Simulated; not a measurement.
Gas-phase electronic energies from the program, PBE0-D4/def2-TZVP geometries. CCSD(T)/CBS is the MP2 limit (def2-TZVPP, def2-QZVPP) plus CCSD(T) − MP2 in def2-TZVPP, frozen cores. Functionals use def2-TZVPP. B3LYP here is the variant with VWN-RPA as its local correlation; programs differ in this. HSE06 is defined as in plane-wave codes. def2 core potentials past Kr. For Nb outer-core shells are correlated without core-valence functions, which leaves a few kJ/mol of doubt a bond. Each species was taken in one conformer, which may not be the lowest.

Consider the redistribution: `COB(C)F` + `[NH2][Nb](=[O])([OH])[F]` → `COB(F)F` + `[CH3][Nb]([NH2])(=[O])[OH]`.

(1) Is it downhill or uphill in electronic energy at CCSD(T)/CBS, and by how much? (An estimate is asked.)

(2) What do these levels give: revPBE-D4, B3LYP-D4, r2SCAN0-D4, CAM-B3LYP-D4, revPBE, r2SCAN0, HSE06, RPA@PBE/def2-TZVPP, CCSD/def2-SVP, HF/def2-TZVPP, MP2/def2-TZVPP, CCSD(T)/def2-TZVPP? (Best estimate.)

Largest T1 diagnostic among the species: 0.022, so the coupled-cluster value is less sure than usual.

Results:

(1) The calculation gave: Uphill: ΔE = +43.6 kJ/mol.

(2) Computed: revPBE-D4 60.1, B3LYP-D4 51.7, r2SCAN0-D4 48.6, CAM-B3LYP-D4 54.7, revPBE 58.6, r2SCAN0 48.9, HSE06 51.6, RPA@PBE/def2-TZVPP 42.1, CCSD/def2-SVP 41.0, HF/def2-TZVPP 40.4, MP2/def2-TZVPP 42.5, CCSD(T)/def2-TZVPP 41.4 kJ/mol.

Leaving LDA and LC-ωPBE aside and taking each functional with its dispersion term where it has one, the values, not all of them listed here, spread over 14.3 kJ/mol, from BHLYP-D4 to revPBE-D4. LDA lies −3.4 kJ/mol from PBE without D4. From BLYP to BHLYP (50 % exact exchange), in def2-TZVPP and without D4, ΔE moves by −9.8 kJ/mol.

Wall times of runs on species here (8 to 11 atoms): revPBE-D4/def2-TZVPP single point (4 runs), 1.1 to 2.5 s each; CAM-B3LYP-D4/def2-TZVPP single point (4 runs), 1.9 to 4.2 s each; CCSD(T)/def2-SVP single point (4 runs), 4.2 to 18 s each; CCSD(T)/def2-TZVPP single point (4 runs), 55 s to 7.3 min each. They ran on 2 to 4 threads of Arm Neoverse V1 (where recorded). Some hosts were shared, so the times are rough. The program was a development build.
